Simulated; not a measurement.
Calculated with an electronic-structure code (gas phase, PBE0-D4/def2-TZVP geometries, no zero-point term in ΔE). CBS: MP2 limit from def2 TZ/QZ plus the TZ coupled-cluster correction, frozen cores. This one scheme is used for every species. DFT in def2-TZVPP. Each species was taken in one conformer, which may not be the lowest.

`CB(C)[SiH2]F` + NH₃ → `CB(C)N` + `F[SiH3]`  (cleavage of the B–Si bond)

`CB(C)[SiH2]F`:

```xyz
13

C    -0.506    1.381   -0.786
B    -0.156    0.104    0.034
C    -1.105   -0.418    1.159
Si    1.536   -0.937   -0.337
F     2.496   -0.195   -1.400
H    -0.970    1.002   -1.712
H    -1.245    2.035   -0.315
H     0.356    1.965   -1.118
H    -2.155   -0.152    1.003
H    -1.029   -1.480    1.403
H    -0.789    0.125    2.065
H     2.341   -1.147    0.901
H     1.226   -2.284   -0.898
```

NH₃:

Cartesian coordinates in Å:
```
N 0.098 -0.155 -0.214
H -0.023 0.815 -0.478
H -0.801 -0.488 0.112
H 0.726 -0.172 0.580
```

`CB(C)N`:

Z-matrix (Å, degrees):
```
C
B 1 1.578
H 1 1.094 2 114.2
H 1 1.095 2 110.6 3 121.7
H 1 1.095 2 110.6 3 -121.7
C 2 1.578 1 120.8 3 -180.0
N 2 1.398 1 119.6 3 0.0
H 6 1.095 2 110.6 1 -58.6
H 6 1.095 2 110.6 1 58.0
H 6 1.094 2 114.2 1 179.7
H 7 1.006 2 123.1 1 -180.0
H 7 1.006 2 123.1 1 0.1
```

`F[SiH3]`:

Cartesian coordinates in Å:
```
F 1.184 0.830 -0.585
Si -0.031 -0.021 0.015
H -0.027 -1.356 -0.629
H -1.293 0.696 -0.280
H 0.167 -0.148 1.478
```

| level | ΔE (kJ/mol) |
| --- | --- |
| r2SCAN-D4 | -150.0 |
| PBE0-D4 | -145.7 |
| ωB97X-V | -151.1 |
| PBE | -144.0 |
| r2SCAN0 | -153.9 |
| MP2/def2-SVP | -176.8 |
| MP2/def2-TZVPP | -162.0 |
| MP2/CBS(def2) | -158.9 |

(1) What does CCSD(T)/CBS give? (Estimate.)

Largest T1 diagnostic among the species: 0.011.

## Answers

(1) The calculation gave: -152.9 kJ/mol. The listed levels differ from it by 2.9, 7.2, 1.8, 8.9, -1.0, -23.9, -9.1, -6.0 kJ/mol.

At CCSD(T), def2-SVP lies −19.0 kJ/mol from the extrapolated value and def2-TZVPP −3.1 kJ/mol. Leaving LDA and LC-ωPBE aside and taking each functional with its dispersion term where it has one, the values, not all of them listed here, spread over 19.4 kJ/mol, from B2PLYP to revPBE-D4. LDA lies −9.3 kJ/mol from PBE without D4.

CCSD(T)/CBS has its own doubt, a few kJ/mol and more with outer-core shells, so smaller differences from it don't rank the levels.

Wall times of runs on species here (4 to 13 atoms): revPBE-D4/def2-TZVPP single point (4 runs), 0.5 to 3 s each; PBE0-D4/def2-TZVPP single point (4 runs), 0.46 to 3.1 s each; r2SCAN-D4/def2-TZVPP single point (4 runs), 1.4 to 6 s each; CCSD(T)/def2-SVP single point (4 runs), 0.25 to 5 s each; PBE0-D4/def2-TZVP relaxation (4 runs), 2.4 to 34 s each; PBE0-D4/def2-TZVP vibrational analysis (4 runs), 7.5 s to 3.2 min each. They ran on 2 to 4 threads of AMD EPYC 7R13 or Intel Xeon Platinum 8488C (where recorded). Some hosts were shared with other jobs. The program was a development build.
